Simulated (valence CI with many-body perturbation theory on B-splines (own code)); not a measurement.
# Rf21+: fill in the table

Method: configuration interaction combined with many-body perturbation theory (CI+MBPT): five valence electrons over a frozen Dirac-Fock core [Xe] 4f14 5d10, a basis of 7 s, 7 p, 7 d, 7 f, 4 g, 2 h functions for each j, with the one-electron correlation potential Σ1 (screened to all orders), the two-electron term Σ2, the three-electron term Σ3, Breit, model QED; selected single and double excitations, second order for the rest, scaled by the run's own slope (own B-spline code, finite nucleus).

No measured levels were compared; by estimate terms of the open shell hold to a few per cent of their energy, and close levels can change places. Core correlation moves these levels by up to 18000 cm⁻¹, and in measured spectra 5 to 20 % of such shifts remained as error; rates that hang on mixing are uncertain with them. Among the levels kept, up to 510 cm⁻¹ of a level comes from second order outside the variational space, and about a tenth of that is noise between levels of different J, which matters for small intervals. The start configuration was taken from a lighter ion of the sequence.

| Level | E (eV) |
| --- | --- |
| (5f5/2^3 6s^2) J=9/2 | 0.0000 |
| (5f5/2^3 6s^2) J=3/2 | 2.501 |
| (5f5/2^2 5f7/2 6s^2) J=11/2 [a] | ? |
| (5f5/2^3 6s^2) J=5/2 | 4.151 |
| (5f5/2^2 5f7/2 6s^2) J=9/2 [a] | 5.332 |
| (5f5/2^2 5f7/2 6s^2) J=13/2 | ? |
| (5f5/2^2 5f7/2 6s^2) J=3/2 [a] | 6.080 |
| (5f5/2^2 5f7/2 6s^2) J=5/2 [a] | ? |
| (5f5/2^2 5f7/2 6s^2) J=7/2 [a] | 6.366 |
| (5f5/2^2 5f7/2 6s^2) J=7/2 [b] | 7.308 |
| (5f5/2^2 5f7/2 6s^2) J=15/2 | ? |
| (5f5/2^2 5f7/2 6s^2) J=3/2 [b] | ? |
| (5f5/2^2 5f7/2 6s^2) J=1/2 | 8.292 |
| (5f5/2^2 5f7/2 6s^2) J=11/2 [b] | 8.320 |
| (5f5/2^2 5f7/2 6s^2) J=5/2 [b] | 8.321 |
| (5f5/2^2 5f7/2 6s^2) J=9/2 [b] | 8.828 |
| (5f5/2 5f7/2^2 6s^2) J=13/2 [a] | 9.030 |
| (5f5/2 5f7/2^2 6s^2) J=9/2 [a] | 10.212 |
| (5f5/2 5f7/2^2 6s^2) J=15/2 | ? |
| (5f5/2 5f7/2^2 6s^2) J=7/2 [a] | 10.483 |

Levels are named by their leading jj configuration (3d3/2^4 stands for four electrons in 3d with j = 3/2), which in mixed levels can hold well under half, so a name can repeat and another be missing. Letters in brackets count levels of one name in rising energy.

Problem. The levels stand in rising order. What does the calculation give for the missing energies?

Solution. (5f5/2^2 5f7/2 6s^2) J=11/2 [a] 3.759; (5f5/2^2 5f7/2 6s^2) J=13/2 5.901; (5f5/2^2 5f7/2 6s^2) J=5/2 [a] 6.101; (5f5/2^2 5f7/2 6s^2) J=15/2 7.315; (5f5/2^2 5f7/2 6s^2) J=3/2 [b] 8.283; (5f5/2 5f7/2^2 6s^2) J=15/2 10.479.

Cost: the calculation behind this took 23 min (wall time) on one thread of Intel Xeon at 2.3 GHz. The host was shared, so the time is rough.
